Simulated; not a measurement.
A set of 12 reactions (redistribution), with CCSD(T)/CBS values in kJ/mol:

| reaction | ΔE |
| --- | --- |
| `CB(N)[SiH3]` + `FC=[Se]` → `CB(N)C=[Se]` + `F[SiH3]` | -224.9 |
| `[F][Ge]([F])([Cl])[Cl]` + `C[SiH2]B(F)S` → `[F][Ge]([SH])([Cl])[Cl]` + `C[SiH2]B(F)F` | -71.2 |
| `C=C[SiH]1CN1` + `ClB[SeH]` → `Cl[SiH]1CN1` + `C=CB[SeH]` | -39.7 |
| `[F][Ge]([F])([Cl])[Cl]` + `O=C=N[Si](F)(F)F` → `O=C=[N][Ge]([F])([Cl])[Cl]` + `F[Si](F)(F)F` | -38.2 |
| `SB(S)Br` + `CO[SiH](O)Cl` → `COB(S)Br` + `O[SiH](S)Cl` | -4.9 |
| `[BH2][GeH2][CH2][SiH3]` + `O=[CH][GeH2][Cl]` → `[SiH3][CH2][GeH2][Cl]` + `[BH2][GeH2][CH]=O` | -10.5 |
| `[SiH3][SnH3]` + `C[S][In]([Cl])[Cl]` → `C[S][SnH3]` + `[SiH3][In]([Cl])[Cl]` | 9.9 |
| `C[S][GaH][Cl]` + `OC(F)[SiH3]` → `[F][GaH][Cl]` + `CSC(O)[SiH3]` | -14.2 |
| `[F][GeH2][O]C(F)(F)F` + `C[SiH2]F` → `[F][GeH2][F]` + `C[SiH2]OC(F)(F)F` | 16.5 |
| `C[Si](N)(S)Cl` + `F[SiH]` → `C[SiH](N)Cl` + `F[Si]S` | -54.8 |
| `[OH][GeH2][SiH2]S` + `C[SiH](O)O[SiH2]O` → `C[SiH](O)[O][GeH2][OH]` + `O[SiH2][SiH2]S` | 88.5 |
| `C[O][Al]([F])[SH]` + `C[N](C)[Ga]([OH])[F]` → `C[O][Al]([OH])[F]` + `C[N](C)[Ga]([F])[SH]` | -56.3 |

Isolated molecules relaxed with PBE0-D4/def2-TZVP; ΔE leaves out vibrations. CCSD(T)/CBS is the MP2 limit (def2-TZVPP, def2-QZVPP) plus CCSD(T) − MP2 in def2-TZVPP, frozen cores. This one scheme is used for every species. DFT in def2-TZVPP. B3LYP here is the variant with VWN-RPA as its local correlation; programs differ in this. def2 core potentials past Kr. For Br, Ga, Ge, In, Se, Sn outer-core shells are correlated without core-valence functions, which leaves a few kJ/mol of doubt a bond. Scalar relativity is left out up to krypton. Each species was taken in one conformer, which may not be the lowest.

Question: Give the mean, mean absolute and largest difference (level minus CCSD(T)/CBS, kJ/mol) for: PBE-D4, r2SCAN-D4, PBE0-D4, B3LYP-D4, ωB97X-V, ωB97M-V, PBE, MP2/def2-TZVPP, SCS-MP2/def2-TZVPP, CCSD(T)/def2-TZVPP, HF/def2-QZVPP, SCS-MP2/def2-QZVPP, HF/CBS(def2), MP2/CBS(def2). (Best estimate.)

Answer: Computed: 
```json
{"level": "PBE-D4", "mean": "3.1", "mean absolute": "9.3", "largest": "44.7"}
{"level": "r2SCAN-D4", "mean": "1.7", "mean absolute": "5.8", "largest": "25.2"}
{"level": "PBE0-D4", "mean": "2.3", "mean absolute": "5.9", "largest": "30.2"}
{"level": "B3LYP-D4", "mean": "1.2", "mean absolute": "4.6", "largest": "16.9"}
{"level": "ωB97X-V", "mean": "2.2", "mean absolute": "4.6", "largest": "20.7"}
{"level": "ωB97M-V", "mean": "1.1", "mean absolute": "3.5", "largest": "14.1"}
{"level": "PBE", "mean": "3.1", "mean absolute": "9.9", "largest": "45.9"}
{"level": "MP2/def2-TZVPP", "mean": "-1.2", "mean absolute": "2.6", "largest": "-9.9"}
{"level": "SCS-MP2/def2-TZVPP", "mean": "-0.8", "mean absolute": "2.5", "largest": "-8.6"}
{"level": "CCSD(T)/def2-TZVPP", "mean": "0.7", "mean absolute": "1.7", "largest": "4.6"}
{"level": "HF/def2-QZVPP", "mean": "-1.0", "mean absolute": "4.9", "largest": "-13.7"}
{"level": "SCS-MP2/def2-QZVPP", "mean": "-1.4", "mean absolute": "2.8", "largest": "-12.3"}
{"level": "HF/CBS(def2)", "mean": "-1.0", "mean absolute": "4.9", "largest": "-14.0"}
{"level": "MP2/CBS(def2)", "mean": "-1.9", "mean absolute": "3.0", "largest": "-13.3"}
```

The largest T1 diagnostic in the set is 0.016, for `[BH2][GeH2][CH]=O` (customary mark 0.02).

CCSD(T)/CBS is a level of theory with its own doubt, and the functionals carry their triple-zeta basis error, so these figures describe this set and don't rank the functionals.

Wall times of runs on species here (3 to 14 atoms): PBE-D4/def2-TZVPP single point (47 runs), 0.45 to 8 s each on 2 to 4 threads, plus one NVIDIA H100 GPU for 5 of the runs; B3LYP-D4/def2-TZVPP single point (47 runs), 0.5 to 14 s each on 2 to 4 threads, plus one NVIDIA H100 GPU for 5 of the runs; wB97X-V/def2-TZVPP single point (47 runs), 1.1 to 15 s each on 2 to 4 threads, plus one NVIDIA H100 GPU for 5 of the runs; wB97M-V/def2-TZVPP single point (47 runs), 1.6 to 25 s each on 2 to 4 threads, plus one NVIDIA H100 GPU for 5 of the runs; PBE0-D4/def2-TZVP relaxation (47 runs), 2.8 s to 2.1 min each on 2 to 4 threads, plus one NVIDIA H100 GPU for 10 of the runs; PBE0-D4/def2-TZVP vibrational analysis (30 runs), 3.7 s to 4 min each on 2 to 4 threads, plus one NVIDIA H100 GPU for one of the runs. They ran on various AMD EPYC, Arm Neoverse and Intel Xeon processors (where recorded). Some hosts and some GPUs were shared with other jobs. The program was a development build.
